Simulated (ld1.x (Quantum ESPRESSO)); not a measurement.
## Logarithmic derivatives: francium (Fr), TM semilocal

ld1.x (Quantum ESPRESSO) 7.5 input, shortened:

```
&input
   title='Fr', zed=87., rel=1, dft='PBESOL', iswitch=3,
   config='[Rn] 6d-2 7s1 7p0'
 /
 &inputp
   pseudotype=1, tm=.true., lloc=2,
   nlcc=.true., rcore=2.86
 /
3
7S  1  0   1.00   0.00  4.05  4.05  0.0
7P  2  1   0.00   0.00  4.05  4.05  0.0
6D  3  2  -2.00   0.30  3.20  3.20  0.0
 &test
   configts(1)='7s1 7p0'
 /
```

The phase is arctan(r·u′/u) with u = r·R(r), unwrapped; energies in Ry, scanned from -2 to 5 Ry. A pole is an energy at which the radial function vanishes at the test radius. The pseudo phase is shifted by a multiple of π to meet the all-electron one at the reference energy, and phase errors are pseudo minus all-electron; the curves can meet again beyond the range given. Levels narrower than the energy grid can be missing from the lists of poles.

| channel | radius (bohr) | reference energy (Ry) | poles, all-electron | poles, pseudo | unbroken range about the reference energy with phases within 0.05 rad | phase error 1 Ry above the reference energy (rad) |
| --- | --- | --- | --- | --- | --- | --- |
| s | 4.38 | -0.16 | 0.81, 4.31 | 0.69, 2.47 | below 0.9 | -0.042 |
| p | 4.38 | -0.04 | -0.84, 1.65 | 0.16, 2.61 | -0.5 to 0.0 | -2.434 |
| d | 4.38 | 0.30 | 0.49, 3.09 | 0.49, 2.97 | below 1.4 | -0.022 |

Phases in the d channel:

```csv
E (Ry),all-electron,pseudo
-2.00,1.407,1.407
-1.52,1.382,1.382
-1.04,1.339,1.339
-0.56,1.240,1.239
-0.08,0.530,0.527
0.40,-1.512,-1.512
0.88,-1.744,-1.746
1.36,-2.158,-2.192
1.84,-4.210,-4.265
2.32,-4.574,-4.591
2.80,-4.675,-4.689
3.28,-4.735,-4.753
3.76,-4.792,-4.826
4.24,-4.883,-5.000
4.72,-5.219,-6.862
```

Timing: the calculation behind this took 0.75 s of wall time on one thread (processor not recorded).
